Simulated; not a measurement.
Kinetic energies: the exact non-interacting value of the Kohn-Sham orbitals and orbital-free approximations, in hartree. Species: Re [Xe] 4f14 5d5 6s2; Ra [Rn] 7s2; He+ 1s1; Pd [Kr] 4d10. Method: non-relativistic Kohn-Sham, r2SCAN, spin-polarised, spherical densities, point nucleus; meta-GGA in the generalised Kohn-Sham scheme; computed with a radial shooting solver on a logarithmic mesh with Libxc functionals. Every spin shell is full or empty, so the densities are truly spherical. Functionals are evaluated on that one density, not self-consistently.

| functional | Re | Ra | He+ | Pd |
|---|---|---|---|---|
| exact | 15784.7 | 23093.9 | 2.00016 | 4938.13 |
| Thomas-Fermi | 15036 | 22065 | 1.8320 | 4670.7 |
| TF + vW/5 | 16180 | 23649 | 2.2320 | 5092.8 |
| LC94 | 15784 | 23105 | 2.0443 | 4942.2 |
| APBEK | 15788 | 23110 | 2.0412 | 4945.2 |
| Perdew 92 | 15673 | 22947 | 2.0546 | 4905.6 |
| Thakkar | 15661 | 22913 | 2.0483 | 4912.1 |
| Pearson | 15646 | 22912 | 1.9528 | 4892.2 |
| LKT | 18358 | 26645 | 3.2506 | 5917.6 |
| PG1 | 17791 | 25860 | 3.1038 | 5708.9 |
| Ernzerhof | 15706 | 22991 | 2.1320 | 4919.6 |

Cost: 4 timed runs behind this needed 0.09 to 0.43 s of wall time each, on one thread (processor not recorded).
